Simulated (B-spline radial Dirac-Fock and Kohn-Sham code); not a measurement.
Level of theory: multi-electron Dirac-Fock with separately optimised hole states, Breit and Lamb-shift corrections added in first order; a radial finite-basis atomic code. The model has no electron correlation.

Question: Identify the element and charge state from the binding energies below (tabulated ground configuration; the least bound level is included).

```tsv
level	binding energy (eV)
1s	113014.0
2p3/2	17148.7
3s	5783.5
4p1/2	1630.9
4d3/2	1151.4
5p3/2	559.6
5d	454.3
```

Answer: Pa¹⁹⁺: Z = 91 with 72 electrons, [Xe] 4f14 5d4. The hydrogen-like estimate √(E/Ry) = 91.1 for the K level lies 0.1 above Z (screening lowers it, relativity raises it); the outermost level, at 454.3 eV, points to the charge.

Question: Identify the element and charge state from the binding energies below (tabulated ground configuration; the least bound level is included).

| level | binding energy (eV) |
| --- | --- |
| 1s | 136984.1 |
| 2s | 34167.9 |
| 2p | 30590.8 |

Answer: Am⁸⁹⁺: Z = 95 with 6 electrons, [He] 2s2 2p2. The hydrogen-like estimate √(E/Ry) = 100.3 for the K level lies 5.3 above Z (screening lowers it, relativity raises it); the outermost level, at 30590.8 eV, points to the charge.

Values without a named source are computed, but for edge energies of neutral atoms, which are taken from tables.
